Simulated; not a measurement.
**A basis-limit estimate, worked out**

The pair of CH4S (SMILES CS, atoms 1–6) and BH3O3 (SMILES OB(O)O, atoms 7–13), both closed shells, in one local arrangement (a lower one may exist), relaxed at PBE0-D4/def2-TZVP:

C1  (0.005, -0.859, -1.906)
S2  (1.438, 0.197, -1.583)
H3  (-0.921, -0.373, -1.606)
H4  (0.146, -1.750, -1.294)
H5  (-0.031, -1.152, -2.954)
H6  (1.083, 1.233, -2.359)
O7  (-0.766, 1.270, 0.711)
B8  (-0.461, 0.447, 1.757)
O9  (-1.397, 0.305, 2.737)
O10  (0.722, -0.249, 1.868)
H11  (-0.064, 1.286, 0.050)
H12  (-1.090, -0.280, 3.431)
H13  (1.334, -0.075, 1.148)
(Å)

Both fragments are computed in the basis of the whole pair.

Computed with an electronic-structure code (basis: def2-TZVPPD and def2-QZVPPD); correlated methods freeze the cores.

Energies in eV:

| quantity | pair | first fragment | second fragment |
| --- | --- | --- | --- |
| Hartree–Fock, triple zeta (X = 3) | -18750.37767 | -11911.87235 | -6838.39167 |
| Hartree–Fock, quadruple zeta (X = 4) | -18751.02918 | -11912.22125 | -6838.69456 |
| MP2 correlation, X = 3 | -32.42442 | -9.95802 | -22.30377 |
| MP2 correlation, X = 4 | -34.83079 | -10.64722 | -24.00508 |
| CCSD(T) correlation, X = 3 | -34.81860 | -11.31626 | -23.35053 |

(1) Work out the interaction energy at the basis limit: extrapolate Hartree–Fock as E(X) = E∞ + A exp(−7.88 √X) and the MP2 correlation as E(X) = E∞ + B X^−2.97 (the exponents that Neese and Valeev fitted for def2-TZVPP and QZVPP, reused here for the diffuse sets), then add CCSD(T) − MP2 in triple zeta.

No T1 diagnostic of these runs exceeds 0.013.

## Answers

(1) Each step is linear, so take the differences first (pair − first fragment − second fragment): Hartree–Fock -0.11365 (X = 3) and -0.11337 (X = 4); MP2 correlation -0.16263 and -0.17849; CCSD(T) correlation -0.15181.
Two points give E∞ = E(4) + w [E(4) − E(3)], with w = 1/(exp(7.88 (2 − √3)) − 1) = 0.1377 for Hartree–Fock and w = 1/((4/3)^2.97 − 1) = 0.7407 for the correlation.
Hartree–Fock: -0.11337 + 0.1377 × 0.00028 = -0.1133 eV.
MP2 correlation: -0.17849 + 0.7407 × (-0.01586) = -0.1902 eV.
CCSD(T) − MP2: -0.15181 − (-0.16263) = 0.0108 eV.
Sum: -0.1133 + (-0.1902) + 0.0108 = -0.2927 eV, or -6.75 kcal/mol. Plain CCSD(T) in triple zeta gives -0.2655 eV, so the larger basis shifts the result by -0.0272 eV.

For scale, one of the runs: CCSD(T)/def2-TZVPPD, 364 basis functions, launched by `dft run in.yaml --threads 2 --pin off --events-out ev --progress --plain --max-ram 22528MiB --backend cuda --devices 0, --max-vram 18GiB`. Time: 11 s of wall clock on 2 CPU threads of an AMD EPYC 7R13 and a share of one NVIDIA H100; the host was shared. Peak host memory: 0.87 GiB.
